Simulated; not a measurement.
Ru2(CO)6Se2 (Ru₂C₆Se₂O₆). The state is a triplet with charge 0. Geometry r2SCAN-D4/def2-SVP, that of the neutral singlet; atoms count from 1.

```csv
atom,x (Å),y (Å),z (Å)
Ru1,-0.5896,-1.0960,-0.6853
C2,-1.5249,-2.5937,-1.4175
O3,-2.0599,-3.4927,-1.8945
C4,1.1603,-1.6867,-1.0182
O5,2.2379,-2.0497,-1.1999
C6,-0.6332,0.0107,-2.2005
O7,-0.6732,0.7047,-3.1185
Ru8,0.0594,0.8514,1.1358
C9,0.1281,2.2820,-0.0768
O10,0.1502,3.1529,-0.8299
C11,-0.0425,1.8695,2.7505
O12,-0.0697,2.5081,3.7062
C13,1.9165,0.5818,1.1090
O14,3.0525,0.3937,1.0951
Se15,-0.7887,-1.4474,1.8289
Se16,-2.3231,0.0113,0.8156
```

In the def2 sets Ru takes a core potential; there is no spin–orbit coupling. Single mean-field runs in def2-TZVP are fitted with def2-universal-jkfit. At PBE0-D4/def2-TZVP a singlet of charge 0 lies 2.75 eV below the triplet at the same geometry.

**Question.** Estimate the Mulliken populations from the PBE0/def2-TZVP orbitals of the program.

**Answer.** 
```json
{"atom": "Ru1", "charge (e)": "0.31", "spin (α − β)": "0.47", "d electrons": "6.68"}
{"atom": "C2", "charge (e)": "0.05", "spin (α − β)": "0.08", "d electrons": "–"}
{"atom": "O3", "charge (e)": "-0.08", "spin (α − β)": "0.01", "d electrons": "–"}
{"atom": "C4", "charge (e)": "0.00", "spin (α − β)": "0.02", "d electrons": "–"}
{"atom": "O5", "charge (e)": "-0.08", "spin (α − β)": "0.01", "d electrons": "–"}
{"atom": "C6", "charge (e)": "0.00", "spin (α − β)": "0.02", "d electrons": "–"}
{"atom": "O7", "charge (e)": "-0.08", "spin (α − β)": "0.01", "d electrons": "–"}
{"atom": "Ru8", "charge (e)": "0.31", "spin (α − β)": "0.47", "d electrons": "6.68"}
{"atom": "C9", "charge (e)": "0.00", "spin (α − β)": "0.02", "d electrons": "–"}
{"atom": "O10", "charge (e)": "-0.08", "spin (α − β)": "0.01", "d electrons": "–"}
{"atom": "C11", "charge (e)": "0.05", "spin (α − β)": "0.08", "d electrons": "–"}
{"atom": "O12", "charge (e)": "-0.08", "spin (α − β)": "0.01", "d electrons": "–"}
{"atom": "C13", "charge (e)": "0.00", "spin (α − β)": "0.02", "d electrons": "–"}
{"atom": "O14", "charge (e)": "-0.08", "spin (α − β)": "0.01", "d electrons": "–"}
{"atom": "Se15", "charge (e)": "-0.11", "spin (α − β)": "0.39", "d electrons": "–"}
{"atom": "Se16", "charge (e)": "-0.11", "spin (α − β)": "0.39", "d electrons": "–"}
```
Mulliken values depend strongly on the basis.

**Question.** Where does the spin sit?

**Answer.** Summed by element: Ru 0.94, C 0.22, O 0.06, Se 0.79, of 2 unpaired in all. Largest on single atoms: Ru8 0.47, Ru1 0.47, Se16 0.39.

**Question.** And the Mayer bond orders between heavy atoms (over 0.3)?

**Answer.** Ru1–C2 1.06 (1.91 Å); Ru1–C4 1.05 (1.88 Å); Ru1–C6 1.05 (1.88 Å); Ru1–Ru8 0.32 (2.74 Å); Ru1–Se15 0.76 (2.55 Å); Ru1–Se16 0.76 (2.55 Å); Ru8–C9 1.05 (1.88 Å); Ru8–C11 1.06 (1.91 Å); Ru8–C13 1.05 (1.88 Å); Ru8–Se15 0.76 (2.55 Å); Ru8–Se16 0.76 (2.55 Å); C2–O3 2.27 (1.15 Å); C4–O5 2.27 (1.15 Å); C6–O7 2.27 (1.15 Å); C9–O10 2.27 (1.15 Å); C11–O12 2.27 (1.15 Å); C13–O14 2.27 (1.15 Å); Se15–Se16 0.72 (2.35 Å).
